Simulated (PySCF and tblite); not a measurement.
The numbers below are computed, except where a source is named.
## Rearrangement: stationary points, barriers and rates

System: C5H7FSi, numbered as in [F:1][C:2]1=[CH:3][C@H:4]([SiH3:5])[CH:6]=[CH:7]1.

Motion: shift of Si5 from C4 to C6. Level: PBE0/pcSseg-1 + D3(BJ) on PBE0-D3(BJ)/def2-SVP stationary points, with GFN2-xTB thermal terms. Rates follow Eyring's equation with the number of equivalent paths and no tunnelling. Shieldings: GIAO at the same DFT level; methyl-like tops are averaged, other torsions stay as in the two minima; line shapes leave out couplings. Programs: tblite and PySCF.

| point | symmetry | E(GFN2) kcal/mol | E(DFT) kcal/mol | ZPE change kcal/mol | lowest mode cm⁻¹ | dipole D |
| --- | --- | --- | --- | --- | --- | --- |
| start | C1 | 0.0 | 0.0 | 0.00 | 88 | 1.68 |
| saddle | Cs | 9.1 | 13.4 | -0.16 | 268i | 1.97 |
| end | C1 | 0.0 | 0.0 | 0.00 | 88 | 1.68 |

| Property | Result |
| --- | --- |
| Electronic barrier | 13.4 kcal/mol |
| Barrier with zero-point energy | 13.3 kcal/mol |
| ΔH‡ (298 K) | 12.8 kcal/mol |
| ΔS‡ (298 K, symmetry apart) | -3.4 cal/(mol K) |
| Paths | 1 equivalent path |
| End point | the same structure with atoms interchanged, or its mirror image |
| Mean lifetime of the start against this motion at 298 K | 2.2 ms |
| Cost | 3.6 min on 1 thread of Arm Neoverse N1, on a host shared with other jobs (rough), peak memory 0.77 GiB, launched as `OMP_NUM_THREADS=1 python ens_run.py task.json out` |

| T/K | ΔG‡ kcal/mol | k s⁻¹ |
| --- | --- | --- |
| 150 | 13.5 | 7.4×10⁻⁸ |
| 200 | 13.6 | 0.0061 |
| 250 | 13.7 | 5.5 |
| 298 | 13.8 | 452 |
| 350 | 14.0 | 1.4×10⁴ |
| 400 | 14.1 | 1.6×10⁵ |
| 500 | 14.5 | 5×10⁶ |

ΔG and ΔG‡ leave out symmetry numbers and mirror images; rates count paths: 1 out.

Sites that the motion interchanges:

| nucleus | site | ppm | scale |
| --- | --- | --- | --- |
| ¹³C | C4 | 40.9 | δ against TMS |
| ¹³C | C6 | 143.3 | δ against TMS |
| ¹³C | C3 | 113.3 | δ against TMS |
| ¹³C | C7 | 131.8 | δ against TMS |
| ¹H | H on C4 | 3.41 | δ against TMS |
| ¹H | H on C6 | 6.70 | δ against TMS |
| ¹H | H on C3 | 5.91 | δ against TMS |
| ¹H | H on C7 | 6.65 | δ against TMS |

| nucleus | sites | ¹H MHz | spread Hz | coalescence K | k there s⁻¹ |
| --- | --- | --- | --- | --- | --- |
| ¹³C | C4 / C6 | 80 | 2059 | 332 | 4580 |
| ¹³C | C4 / C6 | 270 | 6950 | 352 | 1.5×10⁴ |
| ¹³C | C4 / C6 | 700 | 18017 | 370 | 4×10⁴ |
| ¹³C | C3 / C7 | 80 | 372 | 306 | 826 |
| ¹³C | C3 / C7 | 270 | 1255 | 324 | 2780 |
| ¹³C | C3 / C7 | 700 | 3254 | 339 | 7230 |
| ¹H | H on C4 / H on C6 | 80 | 263 | 302 | 587 |
| ¹H | H on C4 / H on C6 | 270 | 887 | 319 | 1980 |
| ¹H | H on C4 / H on C6 | 700 | 2301 | 333 | 5120 |
| ¹H | H on C3 / H on C7 | 80 | 59 | 283 | 131 |
| ¹H | H on C3 / H on C7 | 270 | 200 | 298 | 446 |
| ¹H | H on C3 / H on C7 | 700 | 519 | 311 | 1160 |
